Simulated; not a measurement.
Computed with an electronic-structure code on PBE0-D4/def2-TZVP structures; ΔE is electronic, products minus reactants. CBS: MP2 limit from def2 TZ/QZ plus the TZ coupled-cluster correction, frozen cores. DFT in def2-TZVPP. B3LYP here is the variant with VWN-RPA as its local correlation; programs differ in this. For Br outer-core shells are correlated without core-valence functions, which leaves a few kJ/mol of doubt a bond. Scalar relativity is left out up to krypton. One conformer a species, not always the lowest. Close contacts that the SMILES don't draw, and that count in the energies: S···B 2.11 Å in `BCS[SiH](F)Cl`.

Consider the ligand exchange at a B–C bond: `BCS[SiH](F)Cl` + HBr → `BBr` + `CS[SiH](F)Cl`.

`BCS[SiH](F)Cl`:

Z-matrix (Å, degrees):
```
B
S 1 2.110
C 1 1.549 2 58.7
H 1 1.203 2 107.5 3 112.6
H 1 1.193 2 108.8 3 -115.6
Si 2 2.140 1 90.3 3 -108.0
H 3 1.085 1 122.6 2 105.7
H 3 1.087 1 120.1 2 -100.1
F 6 1.589 2 104.6 1 -172.8
Cl 6 2.031 2 112.0 1 70.2
H 6 1.468 2 113.7 1 -56.0
```

HBr:

Cartesian coordinates in Å:
```
Br 0.590 -0.329 -0.218
H -0.590 0.329 0.218
```

`BBr`:

```xyz
4

B     0.142   -0.133    0.019
Br   -1.229    1.157   -0.162
H     1.121    0.177    0.616
H    -0.033   -1.201   -0.472
```

`CS[SiH](F)Cl`:

Cartesian coordinates in Å:
```
C 0.223 1.052 -1.096
S -1.265 0.360 -0.312
Si -0.393 -0.941 1.080
F 0.448 -0.151 2.176
Cl 0.939 -2.220 0.203
H -0.130 1.729 -1.872
H 0.818 1.612 -0.376
H 0.821 0.263 -1.550
H -1.461 -1.704 1.748
```

```
          level  ΔE (eV)
       B3LYP-D4    -0.68
CCSD/def2-TZVPP    -0.71
```

Problem. What does CCSD(T)/CBS give? (An estimate is asked.)

Solution. Computed: -0.65 eV. The listed levels differ from it by -0.03, -0.06 eV.

Largest T1 diagnostic among the species: 0.012.

In def2-TZVPP, CCSD(T) changes the Hartree–Fock value by +0.48 eV (the triples alone add +0.08 eV) and MP2 changes it by +0.52 eV. Leaving LDA and LC-ωPBE aside and taking each functional with its dispersion term where it has one, the values, not all of them listed here, spread over 0.29 eV, from BHLYP-D4 to revPBE-D4. LDA lies +0.26 eV from PBE without D4. The D4 term adds +0.10 eV with B3LYP and +0.05 eV with PBE0; it sums over pairs of atoms, weighted by their polarisabilities, and B3LYP, whose exchange is more repulsive, gets the larger term.

CCSD(T)/CBS has its own doubt, a few kJ/mol and more with outer-core shells, so smaller differences from it don't rank the levels.

Wall-clock times of runs on species here (2 to 11 atoms): revPBE-D4/def2-TZVPP single point (4 runs), 0.59 to 3.4 s each; PBE0-D4/def2-TZVPP single point (4 runs), 0.5 to 6 s each; BHLYP-D4/def2-TZVPP single point (4 runs), 0.4 to 6.5 s each; B3LYP-D4/def2-TZVPP single point (4 runs), 0.55 to 9 s each; PBE0-D4/def2-TZVP relaxation (4 runs), 2.5 to 48 s each; CCSD(T)/def2-TZVPP single point (4 runs), 0.89 s to 6.4 min each. They ran on 2 to 4 threads of AMD EPYC 7R13 or Arm Neoverse V1 (where recorded). Some hosts were shared with other jobs. The program was a development build.
